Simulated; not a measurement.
Geometry optimisation, DFT LDA, scalar-relativistic, plane waves, PAW.

Input:

```yaml
crystal:
  lattice:
    - [7.53, 0.0, 0.0]
    - [-3.765, 6.521171, 0.0]
    - [0.0, 0.0, 12.0]
  atoms:
    - { symbol: B, position: [0.0, 0.0, 0.0833333] }
    - { symbol: "N", position: [0.2222222, 0.1111111, 0.0833333] }
    - { symbol: B, position: [0.0, 0.3333333, 0.0833333] }
    - { symbol: "N", position: [0.2222222, 0.4444444, 0.0833333] }
    - { symbol: B, position: [0.0, 0.6666667, 0.0833333] }
    - { symbol: "N", position: [0.2222222, 0.7777778, 0.0833333] }
    - { symbol: B, position: [0.3333333, 0.0, 0.0833333] }
    - { symbol: "N", position: [0.5555556, 0.1111111, 0.0833333] }
    - { symbol: B, position: [0.3333333, 0.3333333, 0.0833333] }
    - { symbol: "N", position: [0.5555556, 0.4444444, 0.0833333] }
    - { symbol: B, position: [0.3333333, 0.6666667, 0.0833333] }
    - { symbol: "N", position: [0.5555556, 0.7777778, 0.0833333] }
    - { symbol: B, position: [0.6666667, 0.0, 0.0833333] }
    - { symbol: "N", position: [0.8888889, 0.1111111, 0.0833333] }
    - { symbol: B, position: [0.6666667, 0.3333333, 0.0833333] }
    - { symbol: "N", position: [0.8888889, 0.4444444, 0.0833333] }
    - { symbol: B, position: [0.6666667, 0.6666667, 0.0833333] }
    - { symbol: "N", position: [0.8888889, 0.7777778, 0.0833333] }
    - { symbol: K, position: [0.609343, 0.2223473, 0.32], spin: 1.0 }
magnetization:
  spin_polarized: true
basis:
  ecutwfc: 420.0
kpoints:
  mp_grid: { grid: [2, 2, 1] }
hamiltonian:
  xc: lda
scf:
  occupations: { method: fermi_dirac, width: 0.02 }
  lower_state_search: "off"
relax:
  f_tol: 0.03
  max_steps: 60
  adjacent_minimum: "off"
```

Launched with:

```bash
$ dft run input.yaml --threads 2 --pin off --max-ram 5120MiB --backend cpu --events-out ev --progress --plain --runs-dir out
```

**Question.** Where does it end, and by what steps?

**Answer.** The run converged. The force dipped under the threshold on the way, but the program's further checks kept it going. Limits of this set-up: slab without dipole correction. After 7 steps the energy has fallen by 0.067 eV; K19 moved furthest, 0.49 Å.

| step | energy less start (eV) | largest force component (eV/Å) | accepted |
| --- | --- | --- | --- |
| 0 | 0.0000 | 0.694 | yes |
| 1 | -0.0465 | 0.266 | yes |
| 2 | -0.0570 | 0.103 | yes |
| 3 | -0.0645 | 0.047 | yes |
| 4 | -0.0667 | 0.008 | yes |
| 5 | -0.0669 | 0.009 | yes |
| 6 | -0.0670 | 0.008 | yes |
| 7 | -0.0673 | 0.011 | yes |

```xyz
19
Lattice="7.5300 0.0000 0.0000 -3.7650 6.5212 0.0000 0.0000 0.0000 12.0000" Properties=species:S:1:pos:R:3
B 0.000 0.011 0.978
N 1.256 0.736 0.977
B -1.253 2.186 0.975
N 0.001 2.910 0.973
B -2.510 4.361 0.975
N -1.255 5.084 0.973
B 2.508 0.010 0.975
N 3.765 0.737 0.990
B 1.254 2.186 0.975
N 2.511 2.910 0.974
B 0.001 4.359 0.975
N 1.256 5.084 0.974
B 5.024 0.010 0.976
N 6.275 0.736 0.977
B 3.766 2.189 0.967
N 5.020 2.910 0.973
B 2.511 4.361 0.975
N 3.766 5.084 0.975
K 3.742 1.235 4.285
```

Time of the run: 66 s on 2 threads of Arm Neoverse V1, on a shared host, peak memory 0.91 GiB.
